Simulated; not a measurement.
Results of a calculation; reference values are marked as such.
Problem. All-electron atom: Md III in [Rn] 5f13. Level of theory: scalar-relativistic Kohn-Sham, r2SCAN, spin-polarised, spherical densities, finite nucleus; open shells are filled with parallel spins first (spin-orbit coupling, left out, can overturn this in heavy ions); meta-GGA in the generalised Kohn-Sham scheme; Fermi nuclear charge, rms radius 5.89 fm (estimated from 0.836 A^(1/3) + 0.57 fm) (a radial shooting solver on a logarithmic mesh with Libxc functionals). Some entries of the table are withheld. Estimate them.

| orbital | occ. | eigenvalue (eV) | <r> (bohr) | r(max) (bohr) |
|---|---|---|---|---|
| 1s down | 1 | -146378.9 | 0.01181 | 0.006774 |
| 1s up | 1 | -146378.9 | 0.01181 | 0.006774 |
| 2s up | 1 | -28453.33 | 0.04949 | 0.04153 |
| 2s down | 1 | -28453.33 | 0.04949 | 0.04153 |
| 2p up | 3 | -22761.79 | 0.04751 | 0.03659 |
| 2p down | 3 | -22761.79 | 0.04751 | 0.03659 |
| 3s up | 1 | -7417.681 | 0.1280 | 0.1184 |
| 3s down | 1 | -7417.465 | 0.1280 | 0.1184 |
| 3p up | 3 | -5866.465 | 0.1345 | 0.1236 |
| 3p down | 3 | -5866.233 | 0.1345 | 0.1236 |
| 3d up | 5 | -4707.555 | 0.1232 | 0.1017 |
| 3d down | 5 | -4707.376 | 0.1231 | 0.1017 |
| 4s up | 1 | -2006.189 | 0.2746 | 0.2626 |
| 4s down | 1 | -2006.092 | 0.2747 | 0.2626 |
| 4p up | 3 | -1500.243 | 0.2999 | 0.2852 |
| 4p down | 3 | -1500.188 | 0.2999 | 0.2852 |
| 4d up | 5 | -1056.338 | 0.3100 | 0.2877 |
| 4d down | 5 | -1056.264 | 0.3100 | 0.2877 |
| 4f up | 7 | -611.0444 | 0.2996 | 0.2462 |
| 4f down | 7 | -610.8707 | 0.2996 | 0.2462 |
| 5s up | 1 | -473.9796 | 0.5582 | 0.5346 |
| 5s down | 1 | -473.4252 | 0.5579 | 0.5345 |
| 5p up | 3 | -312.4582 | 0.6334 | 0.5990 |
| 5p down | 3 | -311.6967 | 0.6330 | 0.5987 |
| 5d up | 5 | -159.5776 | 0.7302 | 0.6661 |
| 5d down | 5 | -158.6914 | 0.7300 | 0.6657 |
| 6s up | 1 | -78.3184 | 1.233 | 1.122 |
| 6s down | 1 | -77.6740 | 1.236 | 1.123 |
| 6p up | 3 | -41.1634 | 1.565 | (1) |
| 6p down | 3 | -40.7750 | 1.571 | (2) |
| 5f up | 7 | -20.6858 | 1.069 | 0.8024 |
| 5f down | 6 | -19.8927 | 1.077 | 0.8028 |

Solution. 
(1) 6p up r(max) (bohr): 1.372
(2) 6p down r(max) (bohr): 1.375

Run time: the run behind this took 0.42 s on one thread (processor not recorded).
